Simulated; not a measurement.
Values are calculated unless marked as measured or tabulated.
Question: Species: Ac I. Configuration: [Rn] 6d1 7s2. Level of theory: Dirac Kohn-Sham, PBE, spin-unpolarised, spherical densities, finite nucleus; open shells fill j = l - 1/2 first; Fermi nuclear charge, rms radius 5.6697 fm (a radial shooting solver on a logarithmic mesh with Libxc functionals). Some entries of the table are withheld. Estimate them.

orbital  occ.  eigenvalue (hartree)  <r^2> (bohr^2)
1s1/2       2             -3923.239       0.0002874
2s1/2       2             -723.5494        0.004257
2p1/2       2             -697.5002        0.002951
2p3/2       4             -578.0846        0.004120
3s1/2       2             -180.3898         0.02752
3p1/2       2             -168.4322             (1)
3p3/2       4             -141.1663             (2)
3d3/2       4             -121.7865         0.02335
3d5/2       6             -116.1603         0.02500
4s1/2       2             -44.80281          0.1288
4p1/2       2             -39.44763          0.1290
4p3/2       4             -32.46366          0.1575
4d3/2       4             -23.81047          0.1587
4d5/2       6             -22.51544          0.1680
4f5/2       6             -11.17747          0.1666
4f7/2       8             -10.85131          0.1714
5s1/2       2              -9.59418          0.5719
5p1/2       2              -7.57572             (3)
5p3/2       4              -6.00995             (4)
5d3/2       4              -3.05828           1.016
5d5/2       6              -2.83153           1.080
6s1/2       2              -1.47559           2.877
6p1/2       2              -0.91684           3.688
6p3/2       4              -0.67111           4.741
7s1/2       2              -0.14308           21.46
6d3/2       1                   (5)           14.34
6d5/2       0                   (6)           16.22

Answer: 
(1) 3p1/2 <r^2> (bohr^2): 0.02479
(2) 3p3/2 <r^2> (bohr^2): 0.03097
(3) 5p1/2 <r^2> (bohr^2): 0.6285
(4) 5p3/2 <r^2> (bohr^2): 0.7698
(5) 6d3/2 eigenvalue (hartree): -0.08857
(6) 6d5/2 eigenvalue (hartree): -0.07489

Time and hardware: the run behind this took 0.25 s on one thread (processor not recorded).
